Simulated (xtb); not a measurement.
xtb input (GFN2-xTB):

```bash
xtb mol.xyz --gfn 2 --sp --chrg 1 --uhf 1
```
mol.xyz:
```
2

Lu    -0.00000000    -0.00000000    -0.21590825
F      0.00000000     0.00000000     1.70327618
```

Output:

```
           -------------------------------------------------
          |                Calculation Setup                |
           -------------------------------------------------

           -------------------------------------------------
          |                 G F N 2 - x T B                 |
           -------------------------------------------------

        Reference                      10.1021/acs.jctc.8b01176
      * Hamiltonian:
        H0-scaling (s, p, d)           1.850000    2.230000    2.230000
        zeta-weighting                 0.500000
      * Dispersion:
        s8                             2.700000
        a1                             0.520000
        a2                             5.000000
        s9                             5.000000
      * Repulsion:
        kExp                           1.500000    1.000000
        rExp                           1.000000
      * Coulomb:
        alpha                          2.000000
        third order                    shell-resolved
        anisotropic                    true
        a3                             3.000000
        a5                             4.000000
        cn-shift                       1.200000
        cn-exp                         4.000000
        max-rad                        5.000000

          ...................................................
          :                      SETUP                      :
          :.................................................:
          :  # basis functions                  14          :
          :  # atomic orbitals                  13          :
          :  # shells                            5          :
          :  # electrons                         9          :
          :  max. iterations                   250          :
          :  Hamiltonian                  GFN2-xTB          :
          :  restarted?                      false          :
          :  GBSA solvation                  false          :
          :  PC potential                    false          :
          :  electronic temp.          300.0000000     K    :
          :  accuracy                    1.0000000          :
          :  -> integral cutoff          0.2500000E+02      :
          :  -> integral neglect         0.1000000E-07      :
          :  -> SCF convergence          0.1000000E-05 Eh   :
          :  -> wf. convergence          0.1000000E-03 e    :
          :  Broyden damping             0.4000000          :
          :  net charge                          1          :
          :  unpaired electrons                  1          :
          ...................................................

 iter      E             dE          RMSdq      gap      omega  full diag
   1      7.4050470  0.740505E+01  0.639E+01    0.06       0.0  T
   2     -4.2902073 -0.116953E+02  0.287E+01    0.00       1.0  T
   3     -4.7536722 -0.463465E+00  0.217E+01    1.51       1.0  T
   4     -4.8248336 -0.711615E-01  0.237E+01    2.26       1.0  T
   5     -4.8249858 -0.152153E-03  0.222E+01    2.28       1.0  T
   6      3.3646469  0.818963E+01  0.656E+01    0.44       1.0  T
   7     -5.0176819 -0.838233E+01  0.152E+01    4.35       1.0  T
   8     -3.7154438  0.130224E+01  0.188E+01    1.93       1.0  T
   9     -3.1083766  0.607067E+00  0.212E+01    1.58       1.0  T
  10     -2.9901885  0.118188E+00  0.218E+01    1.52       1.0  T
  11      3.7418342  0.673202E+01  0.723E+01    0.42       1.0  T
  12     -5.1053773 -0.884721E+01  0.139E+01    4.71       1.0  T
  13     -4.5270575  0.578320E+00  0.147E+01    2.81       1.0  T
  14     -5.1245806 -0.597523E+00  0.104E+01    4.69       1.0  T
  15     -5.1729508 -0.483703E-01  0.698E+00    4.75       1.0  T
  16     -5.1843927 -0.114418E-01  0.892E+00    4.79       1.0  T
  17     -5.2004406 -0.160479E-01  0.230E+00    4.66       1.0  T
  18     -5.1579719  0.424687E-01  0.347E+00    4.64       1.0  T
  19     -5.2001904 -0.422185E-01  0.109E+00    4.63       1.0  T
  20     -5.1977044  0.248598E-02  0.118E+00    4.64       1.0  T
  21     -5.2004031 -0.269864E-02  0.768E-01    4.59       1.0  T
  22     -5.1999789  0.424137E-03  0.116E+00    4.60       1.0  T
  23     -5.2004752 -0.496302E-03  0.124E+00    4.59       1.0  T
  24     -5.2004365  0.387208E-04  0.129E+00    4.59       1.0  T
  25     -5.2004627 -0.261578E-04  0.127E+00    4.59       1.0  T
  26     -5.2004619  0.818286E-06  0.120E+00    4.59       1.0  T
  27     -5.2004890 -0.271081E-04  0.102E+00    4.60       1.0  T
  28     -5.2004991 -0.101391E-04  0.826E-01    4.60       1.0  T
  29     -5.2005088 -0.966834E-05  0.624E-01    4.60       1.0  T
  30     -5.2005155 -0.675846E-05  0.444E-01    4.60       1.0  T
  31     -5.2005199 -0.435131E-05  0.297E-01    4.60       1.0  T
  32     -5.2005223 -0.241520E-05  0.187E-01    4.60       1.0  T
  33     -5.2005235 -0.116823E-05  0.110E-01    4.60       1.0  T
  34     -5.2005240 -0.482948E-06  0.592E-02    4.60       1.2  T
  35     -5.2005241 -0.171911E-06  0.276E-02    4.60       2.6  T
  36     -5.2005242 -0.510961E-07  0.647E-03    4.60      10.9  T
  37     -5.2005242 -0.411458E-08  0.114E-03    4.60      62.2  T
  38     -5.2005242 -0.857092E-11  0.464E-04    4.60     152.4  T
  39     -5.2005242 -0.464428E-11  0.832E-07    4.60   85008.7  T

   *** convergence criteria satisfied after 39 iterations ***

         #    Occupation            Energy/Eh            Energy/eV
      -------------------------------------------------------------
         1        2.0000           -1.1521965             -31.3529
         2        2.0000           -0.8195095             -22.3000
         3        2.0000           -0.8055362             -21.9198
         4        2.0000           -0.8055362             -21.9198
         5        1.0000           -0.7461032             -20.3025 (HOMO)
         6                         -0.5769408             -15.6994 (LUMO)
         7                         -0.5769408             -15.6994
         8                         -0.5738236             -15.6145
         9                         -0.5738236             -15.6145
        10                         -0.5651575             -15.3787
       ...                                ...                  ...
        13                         -0.1617386              -4.4011
      -------------------------------------------------------------
                  HL-Gap            0.1691624 Eh            4.6031 eV
             Fermi-level           -0.7185169 Eh          -19.5518 eV

 SCC (total)                   0 d,  0 h,  0 min,  0.005 sec
 SCC setup                      ...        0 min,  0.000 sec (  2.916%)
 Dispersion                     ...        0 min,  0.000 sec (  0.869%)
 classical contributions        ...        0 min,  0.000 sec (  0.583%)
 integral evaluation            ...        0 min,  0.000 sec (  9.912%)
 iterations                     ...        0 min,  0.004 sec ( 74.593%)
 molecular gradient             ...        0 min,  0.000 sec (  8.513%)
 printout                       ...        0 min,  0.000 sec (  2.186%)

         :::::::::::::::::::::::::::::::::::::::::::::::::::::
         ::                     SUMMARY                     ::
         :::::::::::::::::::::::::::::::::::::::::::::::::::::
         :: total energy              -5.195652913944 Eh    ::
         :: gradient norm              0.029738231022 Eh/a0 ::
         :: HOMO-LUMO gap              4.603142077794 eV    ::
         ::.................................................::
         :: SCC energy                -5.200524180630 Eh    ::
         :: -> isotropic ES            0.181043509760 Eh    ::
         :: -> anisotropic ES          0.000877315122 Eh    ::
         :: -> anisotropic XC         -0.007455128028 Eh    ::
Note: The following floating-point exceptions are signalling: IEEE_INVALID_FLAG IEEE_UNDERFLOW_FLAG IEEE_DENORMAL
normal termination of xtb
         :: -> dispersion             -0.000508778341 Eh    ::
         :: repulsion energy           0.004871266686 Eh    ::
         :: add. restraining           0.000000000000 Eh    ::
         :: total charge               1.000000000000 e     ::
         :::::::::::::::::::::::::::::::::::::::::::::::::::::

           -------------------------------------------------
          |                Property Printout                |
           -------------------------------------------------

    * Orbital Energies and Occupations

         #    Occupation            Energy/Eh            Energy/eV
      -------------------------------------------------------------
         1        2.0000           -1.1521965             -31.3529
         2        2.0000           -0.8195095             -22.3000
         3        2.0000           -0.8055362             -21.9198
         4        2.0000           -0.8055362             -21.9198
         5        1.0000           -0.7461032             -20.3025 (HOMO)
         6                         -0.5769408             -15.6994 (LUMO)
         7                         -0.5769408             -15.6994
         8                         -0.5738236             -15.6145
         9                         -0.5738236             -15.6145
        10                         -0.5651575             -15.3787
        11                         -0.5011551             -13.6371
        12                         -0.5011551             -13.6371
        13                         -0.1617386              -4.4011
      -------------------------------------------------------------
                  HL-Gap            0.1691624 Eh            4.6031 eV
             Fermi-level           -0.7185169 Eh          -19.5518 eV

     #   Z          covCN         q      C6AA      α(0)
     1  71 Lu       0.634     1.016  1531.056   130.709
     2   9 F        0.634    -0.016     9.530     3.643

 Mol. C6AA /au·bohr⁶  :       1713.960962
 Mol. C8AA /au·bohr⁸  :     291876.270438
 Mol. α(0) /au        :        134.351699

Wiberg/Mayer (AO) data.
largest (>0.10) Wiberg bond orders for each atom

 ---------------------------------------------------------------------------
     #   Z sym  total        # sym  WBO       # sym  WBO       # sym  WBO
 ---------------------------------------------------------------------------
     1  71 Lu   1.538 --     2 F    1.538
     2   9 F    1.538 --     1 Lu   1.538
 ---------------------------------------------------------------------------

Topologies differ in total number of bonds
Writing topology from bond orders to xtbtopo.mol

molecular dipole:
                 x           y           z       tot (Debye)
 q only:        0.000       0.000      -0.468
   full:        0.000       0.000      -0.197       0.500
molecular quadrupole (traceless):
                xx          xy          yy          xz          yz          zz
 q only:        0.001       0.000       0.001       0.000       0.000      -0.001
  q+dip:        0.160       0.000       0.160       0.000      -0.000      -0.321
   full:        2.465       0.000       2.465      -0.000      -0.000      -4.929

           -------------------------------------------------
          | TOTAL ENERGY               -5.195652913944 Eh   |
          | GRADIENT NORM               0.029738231022 Eh/α |
          | HOMO-LUMO GAP               4.603142077794 eV   |
           -------------------------------------------------

------------------------------------------------------------------------
------------------------------------------------------------------------
 total:
 SCF:
```
